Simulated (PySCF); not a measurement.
Ga(NHMe2)F3, C2H7F3GaN.
Z-matrix (Å and degrees, PBE0-D3(BJ)/def2-SVP geometry), rows numbered from 1:
```
Ga
N   1  2.0392
C   2  1.4695  1  109.17
C   2  1.4697  1  109.14  3  -125.01
H   2  1.0219  1  106.34  3   117.47
H   3  1.0980  2  108.79  1    59.25
H   3  1.0984  2  108.38  1   -58.36
H   3  1.1013  2  111.44  1  -179.19
H   4  1.1013  2  111.44  1   179.92
H   4  1.0978  2  108.82  1   -58.26
H   4  1.0986  2  108.37  1    59.34
F   1  1.7579  2  101.17  3   -59.15
F   1  1.7580  2  101.73  3   179.56
F   1  1.7611  2   99.06  3    60.29
```

Computed at PBE0/pcSseg-1 (pcSseg-2 on Ga) (PySCF, non-relativistic), with Q(69Ga) = 0.171 b, Q(14N) = 0.02044 b: Ga1, 69Ga (I = 3/2): χzz = 40.21 MHz, η = 0.056; N2, 14N (I = 1): χzz = -3.352 MHz, η = 0.148.

Find the zero-field quadrupole resonance frequencies of 69Ga at Ga1.

From ν = (|χ|/2)√(1 + η²/3): ν = 20.12 MHz (gallium bonded to 3 F and N).

Find the zero-field quadrupole resonance frequencies of 14N at N2.

From ν± = (3/4)|χ|(1 ± η/3) and ν0 = |χ|η/2: ν+ 2.638 MHz, ν− 2.390 MHz, ν0 0.248 MHz (nitrogen bonded to 2 C, Ga and H).

In a crystal, neighbours and librations shift these lines. Geometry: PBE0-D3(BJ)/def2-SVP; no solvent, vibrations or thermal averaging. The calculation is non-relativistic, for gallium too. The small basis limits the accuracy of the gradients.

The run behind these numbers computed NMR shieldings as well. Time: 36 s (with the writing of density and orbital grids); peak memory 1.1 GiB. Hardware: one thread, Arm Neoverse V1 (aarch64), shared host.
